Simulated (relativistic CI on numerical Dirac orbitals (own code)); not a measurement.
Cf5+ (5f7) in a crystal field

Calculated by Dirac-Coulomb-Breit CI, separate exchange-only KLI orbitals for each configuration, a model potential for QED, one configuration in a parametric crystal field, unscaled Slater integrals (own radial code). With so little scaling, terms lie 10 to 35 % too far apart, which can change the order of excited levels.

Field parameters in Wybourne normalisation; cubic f-shell fields have B⁴₄ = √(5/14) B⁴₀ and B⁶₄ = −√(7/2) B⁶₀. The field is a parameter set, without covalency.

S is read from ⟨S²⟩ = S(S + 1).

Powder χT (cm³ K mol⁻¹) by Van Vleck's formula, with temperature-independent terms:

```
                           Field   2 K   5 K  10 K  20 K  50 K  100 K  200 K  300 K
Oh, B40 = 12340, B60 = 2520 cm⁻¹  3.61  4.27  5.28  6.47  7.23   7.36   7.39    7.4
 Oh, B40 = 6750, B60 = 2770 cm⁻¹  4.15  5.44  6.53  7.13  7.36    7.4   7.41   7.41
```

(1) For Oh, B40 = 12340, B60 = 2520 cm⁻¹: what effective moment follows at 300 K?

## Answers

(1) μ_eff = √(8χT) = 7.69 μB. The LS value g√(J(J + 1)) of the free ion's ⁸S°7/2 level is 7.94 μB. The level holds only 81 % of that term, so intermediate coupling accounts for much of any difference.
